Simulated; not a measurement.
Pr7+, 52 electrons, occupied as [Kr] 4d10 4f1 5s2 5p3 (the NIST ground configuration). All-electron calculation, scalar-relativistic Kohn-Sham, exchange-only LDA, spin-polarised, spherical densities, point nucleus; open shells are filled with parallel spins first (spin-orbit coupling, left out, can overturn this in heavy ions). Program: a radial shooting solver on a logarithmic mesh with Libxc functionals.

Local quantities along the radius. ELF = 1/(1 + alpha^2) is the electron localisation function; alpha = (tau - tau_W)/tau_unif compares the Pauli kinetic energy density with that of the uniform gas (summed over spins). tau is taken from the large components.

```
   r/bohr * ELF (the largest magnitude, 0.999, reaches the edge; | marks zero)
 0.001115 |                                                      *
 0.001277 |                                                      *
 0.001463 |                                                      *
  0.00169 |                                                      *
 0.001936 |                                                      *
 0.002218 |                                                      *
 0.002541 |                                                      *
 0.002911 |                                                      *
 0.003336 |                                                      *
 0.003821 |                                                      *
 0.004378 |                                                      *
 0.005016 |                                                      *
 0.005793 |                                                      *
 0.006637 |                                                      *
 0.007604 |                                                      *
 0.008711 |                                                      *
 0.009981 |                                                     *
  0.01143 |                                                     *
   0.0131 |                                                    *
  0.01501 |                                                   *
   0.0172 |                                                 *
  0.01986 |                                            *
  0.02275 |                                    *
  0.02607 |                           *
  0.02986 |                    *
  0.03421 |                 *
   0.0392 |                  *
  0.04491 |                      *
  0.05145 |                             *
  0.05895 |                                   *
  0.06808 |                                       *
  0.07799 |                                        *
  0.08936 |                                     *
   0.1024 |                             *
   0.1173 |                     *
   0.1344 |                 *
    0.154 |                    *
   0.1764 |                             *
   0.2021 |                                     *
   0.2334 |                                        *
   0.2674 |                                       *
   0.3063 |                              *
   0.3509 |               *
   0.4021 |          *
   0.4606 |                  *
   0.5278 |                                 *
   0.6046 |                                        *
   0.6927 |                                        *
      0.8 |                                 *
   0.9166 |                       *
     1.05 |                *
    1.203 |                   *
    1.378 |                             *
    1.579 |                                      *
    1.809 |                                         *
    2.073 |                                     *
    2.375 |                         *
    2.743 |         *
    3.142 | *
      3.6 *
    4.124 *
```

On this mesh the ELF has minima near r = 0.034, 0.13, 0.40, 1.1 bohr, which separate the shells, and maxima near 0.078 (0.74), 0.23 (0.75), 0.60 (0.75), 1.8 (0.76).

Self-consistent cycle (total energy in hartree, residual of the potential): 1: -9190.226273, 2e+01; 2: -9206.653750, 1e+01; 3: -9213.424231, 5e-01; 4: -9213.458591, 5e-01; 5: -9213.463944, 6e-02; 6: -9213.464871, 1e-02; 7: -9213.464958, 5e-04; 8: -9213.464966, 1e-04; 9: -9213.464965, 6e-05; 10: -9213.464965, 3e-05; 11: -9213.464965, 4e-06; 12: -9213.464965, 3e-07; 13: -9213.464965, 4e-09.

The run behind this needed 0.32 s on one thread of Arm Neoverse N1. The host was shared with other jobs, which can slow a run.
